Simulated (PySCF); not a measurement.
PySCF job for C2HCl2, SMILES Cl[C]=CCl (connectivity only; charge and spin as stated), charge +1, multiplicity 1, HF/def2-TZVPD. Geometry optimised at B3LYP-D3(BJ)/def2-SVP. The spin state was assumed, not searched. The isomer is the one that the SMILES or the coordinates give; other isomers of the formula were not compared.

```python
import numpy as np
from pyscf import gto, scf, dft, lo
from pyscf.data import radii
from pyscf.prop.polarizability import rks as pol

mol = gto.M(
    atom='''
    Cl   -0.19703292   -2.04991714    0.00000000
    C     0.34007529   -0.57582272   -0.00000000
    C     0.77427288    0.65057179   -0.00000000
    Cl   -0.30592301    1.97447008    0.00000000
    H     1.86416178    0.83410547    0.00000000
    ''',
    basis='def2-TZVPD',
    charge=1,
    spin=0,
    symmetry=True,
    max_memory=1600,
    verbose=4,
)
mf = scf.RHF(mol).density_fit(auxbasis='def2-universal-jkfit')
mf.conv_tol = 1e-10
mf.max_cycle = 100
mf.kernel()
mf.analyze()

# [left out here: the lines that compute and print the populations, bond orders and multipoles]
```

Output:

```
[...]
MO #86 (A' #60), energy= 0.781213798555232 occ= 0
MO #87 (A' #61), energy= 0.80094579270739 occ= 0
MO #88 (A' #62), energy= 0.893251688156536 occ= 0
MO #89 (A" #27), energy= 0.923419596088202 occ= 0
MO #90 (A' #63), energy= 0.953624165884417 occ= 0
MO #91 (A" #28), energy= 1.05613900890823 occ= 0
MO #92 (A' #64), energy= 1.12357627994974 occ= 0
MO #93 (A' #65), energy= 1.13713569847471 occ= 0
MO #94 (A' #66), energy= 1.20417898997764 occ= 0
MO #95 (A' #67), energy= 1.37243770608185 occ= 0
MO #96 (A" #29), energy= 1.39373737205271 occ= 0
MO #97 (A' #68), energy= 1.40429876184341 occ= 0
MO #98 (A' #69), energy= 1.46735977751924 occ= 0
MO #99 (A" #30), energy= 1.5216848191252 occ= 0
MO #100 (A' #70), energy= 1.58849970378422 occ= 0
MO #101 (A' #71), energy= 1.73782522503526 occ= 0
MO #102 (A' #72), energy= 1.75648176407718 occ= 0
MO #103 (A" #31), energy= 1.79069945497326 occ= 0
MO #104 (A' #73), energy= 1.87079242629091 occ= 0
MO #105 (A" #32), energy= 1.88421393036969 occ= 0
MO #106 (A' #74), energy= 1.93097103463463 occ= 0
MO #107 (A" #33), energy= 1.95736445425903 occ= 0
MO #108 (A' #75), energy= 1.97363885972961 occ= 0
MO #109 (A' #76), energy= 1.97703710607254 occ= 0
MO #110 (A" #34), energy= 1.98200661611608 occ= 0
MO #111 (A' #77), energy= 1.9917287700582 occ= 0
MO #112 (A' #78), energy= 2.010081634524 occ= 0
MO #113 (A" #35), energy= 2.04808507760273 occ= 0
MO #114 (A' #79), energy= 2.05147522120937 occ= 0
MO #115 (A" #36), energy= 2.06754597696735 occ= 0
MO #116 (A' #80), energy= 2.08119485622937 occ= 0
MO #117 (A" #37), energy= 2.10060878411475 occ= 0
MO #118 (A' #81), energy= 2.10234981473835 occ= 0
MO #119 (A" #38), energy= 2.11059102976068 occ= 0
MO #120 (A' #82), energy= 2.13151993936605 occ= 0
MO #121 (A' #83), energy= 2.16577796595434 occ= 0
MO #122 (A" #39), energy= 2.20519389754273 occ= 0
MO #123 (A' #84), energy= 2.2130506751621 occ= 0
MO #124 (A' #85), energy= 2.25583694127571 occ= 0
MO #125 (A" #40), energy= 2.31120510130174 occ= 0
MO #126 (A" #41), energy= 2.35533980004269 occ= 0
MO #127 (A' #86), energy= 2.37188911518433 occ= 0
MO #128 (A' #87), energy= 2.46894899262857 occ= 0
MO #129 (A' #88), energy= 2.52794316352457 occ= 0
MO #130 (A' #89), energy= 2.53699560158341 occ= 0
MO #131 (A" #42), energy= 2.55616451406234 occ= 0
MO #132 (A" #43), energy= 2.57851049673844 occ= 0
MO #133 (A' #90), energy= 2.60871560355344 occ= 0
MO #134 (A' #91), energy= 2.62970821397501 occ= 0
MO #135 (A" #44), energy= 2.6485002356285 occ= 0
MO #136 (A" #45), energy= 2.67605624502379 occ= 0
MO #137 (A' #92), energy= 2.6795724587599 occ= 0
MO #138 (A' #93), energy= 2.71130295788329 occ= 0
MO #139 (A' #94), energy= 2.76771604871826 occ= 0
MO #140 (A' #95), energy= 2.87888784328642 occ= 0
MO #141 (A' #96), energy= 2.95804841988648 occ= 0
MO #142 (A" #46), energy= 2.96170300301026 occ= 0
MO #143 (A" #47), energy= 2.96640356224635 occ= 0
MO #144 (A' #97), energy= 3.0924779328085 occ= 0
MO #145 (A" #48), energy= 3.14467382702861 occ= 0
MO #146 (A' #98), energy= 3.15957574654013 occ= 0
MO #147 (A' #99), energy= 3.23118040754654 occ= 0
MO #148 (A" #49), energy= 3.24396252842096 occ= 0
MO #149 (A" #50), energy= 3.27277912868831 occ= 0
MO #150 (A' #100), energy= 3.3279598968038 occ= 0
MO #151 (A' #101), energy= 3.42065192076477 occ= 0
MO #152 (A" #51), energy= 3.47367145165577 occ= 0
MO #153 (A' #102), energy= 3.50799079295518 occ= 0
MO #154 (A' #103), energy= 3.56445312667263 occ= 0
MO #155 (A" #52), energy= 3.81959180324579 occ= 0
MO #156 (A' #104), energy= 3.83950752100782 occ= 0
MO #157 (A" #53), energy= 3.85898321185327 occ= 0
MO #158 (A' #105), energy= 3.96129762346816 occ= 0
MO #159 (A' #106), energy= 3.99839263897782 occ= 0
MO #160 (A' #107), energy= 4.30936810756153 occ= 0
MO #161 (A' #108), energy= 4.45259321655265 occ= 0
MO #162 (A" #54), energy= 4.72083073646141 occ= 0
MO #163 (A' #109), energy= 4.78208041851086 occ= 0
MO #164 (A' #110), energy= 4.88988212781188 occ= 0
MO #165 (A' #111), energy= 5.04156929648045 occ= 0
MO #166 (A" #55), energy= 11.4512748620003 occ= 0
MO #167 (A" #56), energy= 11.4719932731895 occ= 0
MO #168 (A' #112), energy= 11.489668079239 occ= 0
MO #169 (A' #113), energy= 11.575621967015 occ= 0
MO #170 (A' #114), energy= 11.8861167630696 occ= 0
MO #171 (A' #115), energy= 12.0161551075708 occ= 0
MO #172 (A' #116), energy= 23.2091202070565 occ= 0
MO #173 (A' #117), energy= 23.6232162557095 occ= 0
MO #174 (A' #118), energy= 26.7660479622749 occ= 0
MO #175 (A' #119), energy= 27.6245507816123 occ= 0
 ** Mulliken pop on meta-lowdin orthogonal AOs  **
 ** Mulliken pop  **
pop of  0 Cl 1s           2.00000
pop of  0 Cl 2s           1.99994
pop of  0 Cl 3s           1.79972
pop of  0 Cl 4s           0.00465
pop of  0 Cl 5s           0.00106
pop of  0 Cl 6s           0.00063
pop of  0 Cl 2px          1.99999
pop of  0 Cl 2py          1.99998
pop of  0 Cl 2pz          2.00000
pop of  0 Cl 3px          1.60208
pop of  0 Cl 3py          1.18058
pop of  0 Cl 3pz          1.90991
pop of  0 Cl 4px          0.00573
pop of  0 Cl 4py          0.01114
pop of  0 Cl 4pz          0.00696
pop of  0 Cl 5px          0.00057
pop of  0 Cl 5py          0.00143
pop of  0 Cl 5pz          0.00068
pop of  0 Cl 6px          0.00006
pop of  0 Cl 6py          0.00024
pop of  0 Cl 6pz          0.00006
pop of  0 Cl 7px          0.00004
pop of  0 Cl 7py          0.00009
pop of  0 Cl 7pz          0.00003
pop of  0 Cl 3dxy         0.01148
pop of  0 Cl 3dyz         0.00481
pop of  0 Cl 3dz^2        0.00563
pop of  0 Cl 3dxz         0.00067
pop of  0 Cl 3dx2-y2      0.01222
pop of  0 Cl 4dxy         0.00019
pop of  0 Cl 4dyz         0.00031
pop of  0 Cl 4dz^2        0.00004
pop of  0 Cl 4dxz         0.00004
pop of  0 Cl 4dx2-y2      0.00015
pop of  0 Cl 5dxy         0.00049
pop of  0 Cl 5dyz         0.00018
pop of  0 Cl 5dz^2        0.00031
pop of  0 Cl 5dxz         0.00003
pop of  0 Cl 5dx2-y2      0.00063
pop of  0 Cl 4f-3         0.00046
pop of  0 Cl 4f-2         0.00009
pop of  0 Cl 4f-1         0.00044
pop of  0 Cl 4f+0         0.00024
pop of  0 Cl 4f+1         0.00012
pop of  0 Cl 4f+2         0.00013
pop of  0 Cl 4f+3         0.00054
pop of  1 C 1s            1.99999
pop of  1 C 2s            1.00369
pop of  1 C 3s            0.00912
pop of  1 C 4s            0.00104
pop of  1 C 5s            0.00101
pop of  1 C 6s            0.00056
pop of  1 C 2px           0.46349
pop of  1 C 2py           1.00327
pop of  1 C 2pz           1.23927
pop of  1 C 3px           0.00348
pop of  1 C 3py           0.00551
pop of  1 C 3pz           0.00288
pop of  1 C 4px           0.00144
pop of  1 C 4py           0.00195
pop of  1 C 4pz           0.00147
pop of  1 C 3dxy          0.00452
pop of  1 C 3dyz          0.00292
pop of  1 C 3dz^2         0.00197
pop of  1 C 3dxz          0.00060
pop of  1 C 3dx2-y2       0.00515
pop of  1 C 4dxy          0.00065
pop of  1 C 4dyz          0.00050
pop of  1 C 4dz^2         0.00010
pop of  1 C 4dxz          0.00011
pop of  1 C 4dx2-y2       0.00035
pop of  1 C 5dxy          0.00172
pop of  1 C 5dyz          0.00124
pop of  1 C 5dz^2         0.00023
pop of  1 C 5dxz          0.00016
pop of  1 C 5dx2-y2       0.00117
pop of  1 C 4f-3          0.00184
pop of  1 C 4f-2          0.00059
pop of  1 C 4f-1          0.00196
pop of  1 C 4f+0          0.00117
pop of  1 C 4f+1          0.00038
pop of  1 C 4f+2          0.00075
pop of  1 C 4f+3          0.00262
pop of  2 C 1s            1.99999
pop of  2 C 2s            1.00306
pop of  2 C 3s            0.00562
pop of  2 C 4s            0.00285
pop of  2 C 5s            0.00071
pop of  2 C 6s            0.00049
pop of  2 C 2px           1.11880
pop of  2 C 2py           0.97589
pop of  2 C 2pz           0.89002
pop of  2 C 3px           0.00436
pop of  2 C 3py           0.00582
pop of  2 C 3pz           0.00173
pop of  2 C 4px           0.00264
pop of  2 C 4py           0.00274
pop of  2 C 4pz           0.00092
pop of  2 C 3dxy          0.00413
pop of  2 C 3dyz          0.00491
pop of  2 C 3dz^2         0.00416
pop of  2 C 3dxz          0.00136
pop of  2 C 3dx2-y2       0.00379
pop of  2 C 4dxy          0.00031
pop of  2 C 4dyz          0.00027
pop of  2 C 4dz^2         0.00014
pop of  2 C 4dxz          0.00008
pop of  2 C 4dx2-y2       0.00061
pop of  2 C 5dxy          0.00029
pop of  2 C 5dyz          0.00050
pop of  2 C 5dz^2         0.00032
pop of  2 C 5dxz          0.00048
pop of  2 C 5dx2-y2       0.00085
pop of  2 C 4f-3          0.00061
pop of  2 C 4f-2          0.00007
pop of  2 C 4f-1          0.00064
pop of  2 C 4f+0          0.00062
pop of  2 C 4f+1          0.00095
pop of  2 C 4f+2          0.00005
pop of  2 C 4f+3          0.00171
pop of  3 Cl 1s           2.00000
pop of  3 Cl 2s           1.99994
pop of  3 Cl 3s           1.85969
pop of  3 Cl 4s           0.00259
pop of  3 Cl 5s           0.00062
pop of  3 Cl 6s           0.00037
pop of  3 Cl 2px          1.99999
pop of  3 Cl 2py          1.99998
pop of  3 Cl 2pz          2.00000
pop of  3 Cl 3px          1.62404
pop of  3 Cl 3py          1.40689
pop of  3 Cl 3pz          1.91386
pop of  3 Cl 4px          0.00569
pop of  3 Cl 4py          0.00556
pop of  3 Cl 4pz          0.00262
pop of  3 Cl 5px          0.00052
pop of  3 Cl 5py          0.00069
pop of  3 Cl 5pz          0.00066
pop of  3 Cl 6px          0.00020
pop of  3 Cl 6py          0.00039
pop of  3 Cl 6pz          0.00011
pop of  3 Cl 7px          0.00009
pop of  3 Cl 7py          0.00018
pop of  3 Cl 7pz          0.00007
pop of  3 Cl 3dxy         0.01200
pop of  3 Cl 3dyz         0.00292
pop of  3 Cl 3dz^2        0.00434
pop of  3 Cl 3dxz         0.00139
pop of  3 Cl 3dx2-y2      0.00305
pop of  3 Cl 4dxy         0.00016
pop of  3 Cl 4dyz         0.00018
pop of  3 Cl 4dz^2        0.00002
pop of  3 Cl 4dxz         0.00016
pop of  3 Cl 4dx2-y2      0.00140
pop of  3 Cl 5dxy         0.00044
pop of  3 Cl 5dyz         0.00015
pop of  3 Cl 5dz^2        0.00019
pop of  3 Cl 5dxz         0.00002
pop of  3 Cl 5dx2-y2      0.00031
pop of  3 Cl 4f-3         0.00029
pop of  3 Cl 4f-2         0.00020
pop of  3 Cl 4f-1         0.00022
pop of  3 Cl 4f+0         0.00014
pop of  3 Cl 4f+1         0.00013
pop of  3 Cl 4f+2         0.00003
pop of  3 Cl 4f+3         0.00045
pop of  4 H 1s            0.75311
pop of  4 H 2s            0.00809
pop of  4 H 3s            0.00336
pop of  4 H 2px           0.00207
pop of  4 H 2py           0.00162
pop of  4 H 2pz           0.00023
pop of  4 H 3px           0.00059
pop of  4 H 3py           0.00144
pop of  4 H 3pz           0.00047
 [note: PySCF takes these on meta-Lowdin orbitals]
 ** Mulliken atomic charges  **
charge of    0Cl =      0.43527
charge of    1C =      0.23114
charge of    2C =     -0.04250
charge of    3Cl =      0.14705
charge of    4H =      0.22903

WARN: System has nonzero charge 1; the dipole moment is origin-dependent.
Location of origin: [0. 0. 0.]

Dipole moment(X, Y, Z, Debye):  1.79346, -2.25976,  0.00000
Mulliken charges [ 0.0358  0.5289  0.2143 -0.1019  0.323 ] spin [0. 0. 0. 0. 0.]
lowdin charges [ 1.0376 -0.451  -0.4881  0.7695  0.132 ] spin [0. 0. 0. 0. 0.]
meta_lowdin charges [ 0.4353  0.2311 -0.0425  0.1471  0.229 ] spin [0. 0. 0. 0. 0.]
IAO charges [ 0.4575  0.2087 -0.0967  0.165   0.2655] spin [0. 0. 0. 0. 0.]
bond order Cl1-C2: Mayer 1.262, Wiberg (Lowdin) 2.743
bond order Cl1-C3: Mayer -0.090, Wiberg (Lowdin) 0.378
bond order C2-C3: Mayer 1.756, Wiberg (Lowdin) 2.153
bond order C2-Cl4: Mayer 0.046, Wiberg (Lowdin) 0.465
bond order C3-Cl4: Mayer 0.859, Wiberg (Lowdin) 2.208
bond order C2-H5: Mayer -0.049, Wiberg (Lowdin) 0.246
bond order C3-H5: Mayer 0.877, Wiberg (Lowdin) 0.816
bond order Cl4-H5: Mayer -0.055, Wiberg (Lowdin) 0.151
dipole / D [ 1.7935 -2.2598  0.    ] traceless quadrupole (Buckingham) / D A [[ -1.5386   2.4929   0.    ]
 [  2.4929  13.4715   0.    ]
 [  0.       0.     -11.9329]]
ESP charges [ 0.4624  0.2101 -0.3004  0.2444  0.3835]
Isotropic polarizability 46.9856710588
Polarizability anisotropy 41.5118990427
```

The run converged.

Cost: very roughly 14 core-seconds.
